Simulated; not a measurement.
A set of 12 reactions (redistribution), with CCSD(T)/CBS values in kJ/mol:

| reaction | ΔE |
| --- | --- |
| `[SiH3][SnH2][SiH3]` + `CO[Si]Br` → `[CH3][SnH2][SiH3]` + `[SiH3]O[Si]Br` | -143.3 |
| `CBO[SiH](O)F` + `[NH2][Al]([F])[PH2]` → `CBO[SiH2]F` + `[NH2][Al]([F])[PH]O` | 165.5 |
| `C[N](C)[Ga]([NH2])[SH]` + `[NH2][V](=[O])([OH])[OH]` → `C[N](C)[Ga]([OH])[SH]` + `[NH2][V]([NH2])(=[O])[OH]` | -4.3 |
| `O[SiH](F)[TeH]` + `CO[Si](O)(F)F` → `C[Te][SiH](O)F` + `O[Si](O)(F)F` | -60.7 |
| `C[SiH2][GaH][Cl]` + `B[SiH2][SiH3]` → `C[SiH2][GaH2]` + `B[SiH]([SiH3])Cl` | 49.6 |
| `CC[SiH2][SbH2]` + `C[SiH2]N` → `N[SiH2][SbH2]` + `CC[SiH2]C` | 9.0 |
| `N[SiH](Cl)BO` + `[SiH3]CCBr` → `OBCCBr` + `N[SiH]([SiH3])Cl` | -33.5 |
| `N[Si](N)([SiH3])[SiH3]` + `[NH2][AlH][OH]` → `N[SiH]([SiH3])[SiH3]` + `[NH2][Al]([NH2])[OH]` | -28.5 |
| `NB[SiH2][SeH]` + `[SiH3][SiH2]Br` → `[SeH][SiH2]Br` + `NB[SiH2][SiH3]` | -5.0 |
| `[CH3][AlH][S]C` + `Cl[SiH2][GeH3]` → `[CH3][AlH][Cl]` + `CS[SiH2][GeH3]` | -25.2 |
| `[BH2][Zn][OH]` + `[F][GeH2][CH2][SiH3]` → `[OH][Zn][SiH3]` + `B[CH2][GeH2][F]` | -62.2 |
| `O[Si](O)(F)[SiH3]` + `[BH2][SnH]([Cl])[O]C` → `B[Si](O)(F)[SiH3]` + `C[O][SnH]([OH])[Cl]` | 119.3 |

Gas-phase electronic energies from the program, PBE0-D4/def2-TZVP geometries. CCSD(T)/CBS adds triple-zeta CCSD(T) − MP2 to the extrapolated MP2 energy (def2 sets, frozen cores). This one scheme is used for every species. Functionals use def2-TZVPP. B3LYP here is the variant with VWN-RPA as its local correlation; programs differ in this. Elements past krypton have def2 core potentials. For Br, Ga, Ge, Sb, Se, Sn, Te, V outer-core shells are correlated without core-valence functions, which leaves a few kJ/mol of doubt a bond. Scalar relativity is left out up to krypton. Each species was taken in one conformer, which may not be the lowest.

Give the mean, mean absolute and largest difference (level minus CCSD(T)/CBS, kJ/mol) for: PBE-D4, r2SCAN-D4, ωB97X-V, B2PLYP, PBE, PBE0, B3LYP, MP2/def2-TZVPP, SCS-MP2/def2-TZVPP, CCSD/def2-TZVPP, HF/def2-QZVPP, MP2/def2-QZVPP, HF/CBS(def2), MP2/CBS(def2). (Estimate.)

The program gave:
```
             level  mean  mean absolute  largest
            PBE-D4   0.7            7.0     28.7
         r2SCAN-D4   1.2            3.5     11.8
           ωB97X-V   1.4            3.7     13.6
            B2PLYP   1.0            2.3      8.5
               PBE   0.8            7.3     29.6
              PBE0   1.2            4.9     22.0
             B3LYP   1.3            4.5     14.0
    MP2/def2-TZVPP   0.3            3.1     -8.4
SCS-MP2/def2-TZVPP   0.7            2.7     -8.0
   CCSD/def2-TZVPP   1.8            2.4      9.6
     HF/def2-QZVPP   2.8            5.7     23.9
    MP2/def2-QZVPP  -0.6            3.0     -9.4
      HF/CBS(def2)   2.7            5.8     23.9
     MP2/CBS(def2)  -1.1            3.0    -10.1
```

The largest T1 diagnostic in the set is 0.033, for `[NH2][V](=[O])([OH])[OH]` (customary mark 0.02).

CCSD(T)/CBS is a level of theory with its own doubt, and the functionals carry their triple-zeta basis error, so these figures describe this set and don't rank the functionals.

Wall-clock times of runs on species here (6 to 15 atoms): PBE-D4/def2-TZVPP single point (48 runs), 1.1 to 8.5 s each on 2 to 4 threads, plus one NVIDIA H100 GPU for 3 of the runs; r2SCAN-D4/def2-TZVPP single point (48 runs), 1.6 to 10 s each on 2 to 4 threads, plus one NVIDIA H100 GPU for 3 of the runs; wB97X-V/def2-TZVPP single point (48 runs), 2.4 to 17 s each on 2 to 4 threads, plus one NVIDIA H100 GPU for 3 of the runs; CCSD(T)/def2-QZVPP single point (2 runs), 4.5 to 37 s each on one NVIDIA H100 GPU, with 2 threads; PBE0-D4/def2-TZVP relaxation (48 runs), 8 s to 6.3 min each on 2 to 4 threads, plus one NVIDIA H100 GPU for 4 of the runs; PBE0-D4/def2-TZVP vibrational analysis (32 runs), 58 s to 4.2 min each on 2 to 4 threads. They ran on various AMD EPYC, Arm Neoverse and Intel Xeon processors (where recorded). Some hosts and some GPUs were shared, so the times are rough. The program was a development build.
